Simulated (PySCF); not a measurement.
Ranking problems on computed properties.

All species are isolated and taken at one optimised geometry, non-relativistic unless stated; the electronic structure was computed with PySCF and density fitting.

The conformers computed, where there is a choice (atom-mapped SMILES and torsion angles):
- `[CH2:1]=[C:2]([F:3])[CH:4]=[O:5]`: C1–C2–C4–O5 0°
- `[CH3:1][CH2:2][CH2:3][NH:4][SiH2:5][PH2:6]`: C1–C2–C3–N4 180°, C2–C3–N4–Si5 141°, C3–N4–Si5–P6 -163°, H–P6–Si5–N4 -175°, H–P6–Si5–N4 91°
- `[CH3:1][CH2:2][NH:3][SiH2:4][O:5][CH:6]([CH3:7])[CH3:8]`: C1–C2–N3–Si4 -137°, C2–N3–Si4–O5 -85°, N3–Si4–O5–C6 -154°, Si4–O5–C6–C7 152°
- `[CH3:1][c:2]1[cH:3][cH:4][c:5](-[c:6]2[cH:7][c:8]([Cl:9])[n:10]([CH3:11])[n:12]2)[cH:13][cH:14]1`: C4–C5–C6–C7 2°
- `[SiH3:1][O:2][SiH:3]([O:4][SiH3:5])[O:6][SiH3:7]`: Si1–O2–Si3–O4 74°, O2–Si3–O4–Si5 -68°, O2–Si3–O6–Si7 66°

Question: Rank by dipole moment, lowest first (B3LYP/def2-SVPD at PBE0-D3(BJ)/def2-SVP geometries).
A. `Cc1ccc(-c2cc(Cl)n(C)n2)cc1`
B. `[SiH3]O[SiH](O[SiH3])O[SiH3]`
C. `C=C(F)C=O`
D. `CCCN[SiH2]P`
E. `CCN[SiH2]OC(C)C`
F. `[PH3]->[Zn](<-[PH3])([Cl])[Cl]`

Answer: E (0.47 D), A (0.74 D), B (0.96 D), D (1.19 D), C (1.58 D), F (6.13 D).

Q: Give the two extremes of that set in atomic units.

A: `CCN[SiH2]OC(C)C`: 0.18 au; `[PH3]->[Zn](<-[PH3])([Cl])[Cl]`: 2.41 au.

Question: Rank by static isotropic polarisability, highest first (B3LYP/def2-SVPD at PBE0-D3(BJ)/def2-SVP geometries).
A. `C=C(F)C=O`
B. `[SiH3]O[SiH](O[SiH3])O[SiH3]`
C. `[PH3]->[Zn](<-[PH3])([Cl])[Cl]`
D. `Cc1ccc(-c2cc(Cl)n(C)n2)cc1`

Answer: D (168.1 au), C (114.1 au), B (110.5 au), A (41.9 au).

Question: Rank by smallest rotational constant, lowest first (PBE0-D3(BJ)/def2-SVP).
A. `[SiH3]O[SiH](O[SiH3])O[SiH3]`
B. `C=C(F)C=O`
C. `[PH3]->[Zn](<-[PH3])([Cl])[Cl]`
D. `CCN[SiH2]OC(C)C`

Answer: D (0.588 GHz), A (0.680 GHz), C (0.811 GHz), B (2.980 GHz).

Q: Give the two extremes of that set in cm⁻¹.

A: `CCN[SiH2]OC(C)C`: 0.0196 cm⁻¹; `C=C(F)C=O`: 0.0994 cm⁻¹.

Question: Rank by lowest triplet excitation (Tamm–Dancoff), lowest first (TDA B3LYP/def2-SVPD at PBE0-D3(BJ)/def2-SVP geometries).
A. `Cc1ccc(-c2cc(Cl)n(C)n2)cc1`
B. `CCCN[SiH2]P`
C. `[SiH3]O[SiH](O[SiH3])O[SiH3]`
D. `[PH3]->[Zn](<-[PH3])([Cl])[Cl]`
E. `C=C(F)C=O`

Answer: E (3.11 eV), A (3.43 eV), B (5.27 eV), D (5.49 eV), C (6.75 eV).

Question: Rank by vertical ionisation energy, highest first (ΔSCF B3LYP/def2-SVPD at PBE0-D3(BJ)/def2-SVP geometries).
A. `CCCN[SiH2]P`
B. `CCN[SiH2]OC(C)C`
C. `[SiH3]O[SiH](O[SiH3])O[SiH3]`
D. `C=C(F)C=O`

Answer: D (10.56 eV), C (10.21 eV), B (8.80 eV), A (8.52 eV).

Question: Rank by lowest singlet excitation, highest first (TDDFT B3LYP/def2-SVPD at PBE0-D3(BJ)/def2-SVP geometries).
A. `[SiH3]O[SiH](O[SiH3])O[SiH3]`
B. `CC1=CC=C(C2=NN(C)C(Cl)=C2)C=C1`
C. `C=C(F)C=O`
D. `C(C)CN[SiH2]P`
E. `[PH3]->[Zn](<-[PH3])([Cl])[Cl]`
F. `C(N[SiH2]OC(C)C)C`

Answer: A (6.96 eV), F (6.05 eV), E (5.84 eV), D (5.53 eV), B (4.73 eV), C (3.63 eV).

Wall time of the runs: PBE0-D3(BJ)/def2-SVP geometry optimisation (4 runs, 8 to 23 atoms), 18 s to 6.3 min each; TDDFT B3LYP/def2-SVPD (6 runs, 8 to 25 atoms), 39 s to 5.2 min each. They ran on one thread of Arm Neoverse V1 or Arm Neoverse V2 (where recorded). The times give a sense of scale, and aren't a controlled comparison. Some hosts were shared, so the times are rough.
